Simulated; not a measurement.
`[SiH3]S` + `O[SiH2]F` → `F[SiH2]O[SiH3]` + H₂S at 400 K and 1 bar (ligand exchange at the Si–S bond).

Calculated with an electronic-structure code (gas phase, PBE0-D4/def2-TZVP geometries, no zero-point term in ΔE). CCSD(T)/CBS adds triple-zeta CCSD(T) − MP2 to the extrapolated MP2 energy (def2 sets, frozen cores). This one scheme is used for every species. Each species was taken in one conformer, which may not be the lowest.

```csv
species,CCSD(T)/CBS energy (Eh),H − E (kJ/mol),S (J/(mol·K))
`[SiH3]S`,-689.27336,109.7,293.0
`O[SiH2]F`,-465.96250,110.6,297.0
`F[SiH2]O[SiH3]`,-756.28164,162.5,380.9
H₂S,-398.97279,53.4,215.9
```

H − E and S are ideal-gas, rigid-rotor, harmonic terms from PBE0-D4/def2-TZVP, for one conformer and one mirror image of each species. 1 Eh = 2625.50 kJ/mol, R = 8.31446 J/(mol·K).

Question: By hand: ΔE, ΔH, ΔS and ΔG.

Answer: ΔE = (-756.28164) + (-398.97279) − (-689.27336) − (-465.96250) = -0.01857 Eh = -48.8 kJ/mol. Δ(H − E) = 162.5 + 53.4 − 109.7 − 110.6 = -4.4, so ΔH = -53.2 kJ/mol. ΔS = 380.9 + 215.9 − 293.0 − 297.0 = 6.8 J/(mol·K). ΔG = -53.2 − 400 × (6.8)/1000 = -55.9 kJ/mol.

Question: By hand: the equilibrium constant, and the temperature at which ΔG would vanish if ΔH and ΔS stayed fixed.

Answer: log₁₀ K = −ΔG/(RT ln 10) = 7.3. ΔH and −TΔS have one sign here, so there is no such temperature.

The number of gas molecules stays the same, so ΔS is small and ΔH decides. A doubt of 5 kJ/mol in ΔE shifts log₁₀ K by 0.7 here. Other conformers and mirror images would add mixing entropy, several J/(mol·K) or more a flexible species. Modes under 60 cm⁻¹, often nearly free rotors, make the harmonic entropy too high. These are equilibria of isolated gas molecules and say nothing of rates. Largest T1 diagnostic: 0.011 (customary marks: 0.02 for closed shells, 0.045 for open ones).

ΔS is within the doubt of such terms, so its sign, and with it that verdict, could turn.

Wall-clock times of runs on species here (3 to 9 atoms): PBE0-D4/def2-TZVP relaxation (4 runs), 0.6 to 56 s each; PBE0-D4/def2-TZVP vibrational analysis (4 runs), 2.9 s to 2.1 min each. They ran on 2 threads (processor not recorded). The program was a development build.
